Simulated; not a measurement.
Results of a calculation; reference values are marked as such.
Problem. Bk VI, configuration [Rn] 5f6 (the NIST ground configuration). Code: a radial shooting solver on a logarithmic mesh with Libxc functionals. Model: scalar-relativistic Kohn-Sham, LDA (Slater exchange, Perdew-Wang correlation), spin-unpolarised, spherical densities, point nucleus. Some entries of the table are withheld. Estimate them.

orbital,occ.,eigenvalue (eV),<1/r> (bohr^-1),<r^2> (bohr^2)
1s,2,-132340.7,136.0,0.0002240
2s,2,-25312.35,32.06,0.003325
2p,6,-20600.71,25.85,0.003070
3s,2,-6547.223,11.74,0.02133
3p,6,-5257.154,10.02,0.02342
3d,10,-4234.765,9.235,0.01959
4s,2,-1766.713,(1),0.09733
4p,6,-1346.606,4.446,0.1155
4d,10,-957.8954,4.015,0.1251
4f,14,-557.1625,3.678,0.1202
5s,2,-452.0203,2.367,0.4015
5p,6,-318.0074,2.023,0.5147
5d,10,-186.2622,1.701,0.6933
6s,2,-113.9851,1.044,1.807
6p,6,-79.3909,(2),(3)
5f,6,-64.8509,1.215,1.355

Solution. 
(1) 4s <1/r> (bohr^-1): 5.140
(2) 6p <1/r> (bohr^-1): 0.8467
(3) 6p <r^2> (bohr^2): 2.619

The calculation behind this needed 0.17 s of wall time on one thread (processor not recorded).
